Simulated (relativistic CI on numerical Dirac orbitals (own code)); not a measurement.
Electric-dipole transitions in Ds⁸⁶⁺

Method of calculation: Dirac-Coulomb-Breit CI, KLI orbitals optimised for each configuration, a model potential for QED, unscaled Slater integrals (own radial code, finite nucleus).

Configuration list (outside the closed core [Ne]): 3s2.3p6.3d6, 3s2.3p5.3d7, 3s2.3p4.3d8, 3s.3p6.3d7, 3p6.3d8, 3s.3p5.3d8, 3s2.3p6.3d5.4s, 3s2.3p6.3d5.4p, 3s2.3p4.3d7.4s, 3s2.3p6.3d5.4d, 3s2.3p5.3d6.4s, 3s2.3p6.3d5.4f, 3s2.3p4.3d7.4p, 3s2.3p6.3d4.4s2, 3s2.3p5.3d6.4p, 3s2.3p4.3d7.4d, 3s2.3p6.3d4.4s.4p, 3s.3p5.3d7.4s, 3s2.3p6.3d5.5s, 3s2.3p5.3d5.4s2, 3s2.3p6.3d5.5p, 3s.3p6.3d6.4s, 3s2.3p6.3d5.5f, 3s.3p6.3d6.4p, 3p6.3d7.4s, 3s.3p6.3d5.4s2, 3s2.3p6.3d5.6s, 3p6.3d7.4p, 3p6.3d6.4s2. Levels of other configurations are missing.

| λ vac (Å) | Lower | Upper | A (s⁻¹) | E lower (eV) | E upper (eV) |
| --- | --- | --- | --- | --- | --- |
| 2.3759 | 3s2.3p6.3d6 3F_4 [1] | 3s2.3p5.3d6.4s 3D°_3 [381] | 1.48e+14 | 0.00 | 5218.37 |
| 2.3898 | 3s2.3p6.3d6 3F_4 [1] | 3s2.3p5.3d6.4s 3F°_4 [375] | 1.08e+14 | 0.00 | 5188.16 |
| 2.4044 | 3s2.3p6.3d6 3F_4 [1] | 3s2.3p5.3d6.4s 3F°_4 [367] | 1.36e+14 | 0.00 | 5156.47 |
| 2.4082 | 3s2.3p6.3d6 3P_2 [2] | 3s2.3p5.3d6.4s 3D°_3 [369] | 1.77e+14 | 15.58 | 5164.05 |
| 2.4085 | 3s2.3p6.3d6 3F_4 [1] | 3s2.3p5.3d6.4s 5F°_5 [361] | 9.11e+13 | 0.00 | 5147.77 |
| 2.4122 | 3s2.3p6.3d6 3F_4 [1] | 3s2.3p5.3d6.4s 3G°_5 [357] | 1.38e+14 | 0.00 | 5139.94 |
| 2.5882 | 3s2.3p6.3d6 3H_6 [6] | 3s2.3p6.3d5.4p 3H°_6 [392] | 8.86e+13 | 450.53 | 5240.84 |
| 3.9216 | 3s2.3p6.3d6 1I_6 [21] | 3s2.3p5.3d7 3G°_5 [175] | 1.33e+14 | 907.41 | 4068.97 |
| 3.9445 | 3s2.3p5.3d7 3I°_7 [51] | 3s2.3p4.3d8 3H_6 [227] | 1.91e+14 | 1475.64 | 4618.82 |
| 3.9501 | 3s2.3p6.3d6 3H_6 [6] | 3s2.3p5.3d7 3G°_5 [152] | 1.29e+14 | 450.53 | 3589.30 |
| 3.9526 | 3s2.3p6.3d6 3G_5 [7] | 3s2.3p5.3d7 3G°_5 [152] | 5.87e+13 | 452.51 | 3589.30 |
| 3.9580 | 3s2.3p6.3d6 5D_4 [4] | 3s2.3p5.3d7 3F°_4 [151] | 6.45e+13 | 441.69 | 3574.16 |
| 3.9587 | 3s2.3p6.3d6 1G_4 [12] | 3s2.3p5.3d7 3F°_3 [156] | 1.23e+14 | 494.10 | 3626.06 |
| 3.9598 | 3s2.3p6.3d6 5D_3 [5] | 3s2.3p5.3d7 3F°_4 [151] | 5.40e+13 | 443.08 | 3574.16 |
| 4.1402 | 3s2.3p5.3d7 5G°_6 [29] | 3s.3p6.3d7 5F_5 [157] | 1.41e+14 | 995.88 | 3990.55 |
| 11.332 | 3s2.3p6.3d6 3F_4 [1] | 3s2.3p5.3d7 3D°_3 [39] | 1.19e+13 | 0.00 | 1094.14 |
| 11.357 | 3s2.3p6.3d6 3H_6 [6] | 3s2.3p5.3d7 3G°_5 [69] | 1.07e+13 | 450.53 | 1542.27 |
| 11.362 | 3s2.3p6.3d6 3G_5 [7] | 3s2.3p5.3d7 3F°_4 [70] | 1.05e+13 | 452.51 | 1543.74 |
| 11.567 | 3s2.3p6.3d6 3F_4 [1] | 3s2.3p5.3d7 3F°_4 [37] | 9.74e+12 | 0.00 | 1071.85 |
| 11.809 | 3s2.3p6.3d6 3H_6 [6] | 3s2.3p5.3d7 3H°_6 [60] | 5.94e+12 | 450.53 | 1500.46 |

Terms are leading LS components. Brackets give the number of a level in order of energy, since labels repeat. The list gives strong lines, with weight on those to low levels, without lines whose two gauges differ by over a factor of 2.5, among the lowest 400 of 9726 levels, so that lines to higher ones, which can be the strongest, are missing. Levels whose partners in the same complex of configurations lie outside the list can be far off, and so can their lines. Rates are taken at the computed energies, electric ones in the length gauge.

At this charge energies of transitions that change n are usually good to better than 1 %, and those within a shell (Δn = 0) to a few per cent.

LS names give the leading component of a level, which can be under half, so a name can repeat, a term be missing and a line seem to break the LS rules.

Timing: the run behind this took 10 s of wall time on one thread (processor not recorded).
